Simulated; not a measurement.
Q: The mean radii <r> (bohr) of the occupied orbitals of an atom or ion are listed with their occupations. Method: Dirac Kohn-Sham, exchange-only PBE, spin-unpolarised, spherical densities, finite nucleus; Fermi nuclear charge, rms radius of each element as measured or else 0.836 A^(1/3) + 0.57 fm; computed with a radial shooting solver on a logarithmic mesh with Libxc functionals.

orbital  occ.      <r>
1s1/2       2  0.01323
2s1/2       2  0.05469
2p1/2       2  0.04412
2p3/2       4  0.05462
3s1/2       2   0.1424
3p1/2       2   0.1335
3p3/2       4   0.1523
3d3/2       4   0.1311
3d5/2       6   0.1366
4s1/2       2   0.3073
4p1/2       2   0.3048
4p3/2       4   0.3406
4d3/2       4   0.3351
4d5/2       6   0.3455
4f5/2       6   0.3286
4f7/2       8   0.3335
5s1/2       2   0.6004
5p1/2       2   0.6134
5p3/2       2   0.6685

Name the element and its charge. Open shells, if any, fill j = l - 1/2 first.

A: Z = 94, plutonium, charge +28: Pu28+ in [Kr] 4d10 4f14 5s2 5p4. The 1s radius gives Z: for a bare nucleus <r> = (2 gamma + 1)/(2Z) with gamma = sqrt(1 - (Z/c)^2), 0.01306 bohr for Z = 94, and screening makes it slightly larger (0.01323 here). The occupations add up to 66, and the charge is Z minus that.

The calculation behind this needed 0.17 s of wall time on one thread (processor not recorded).
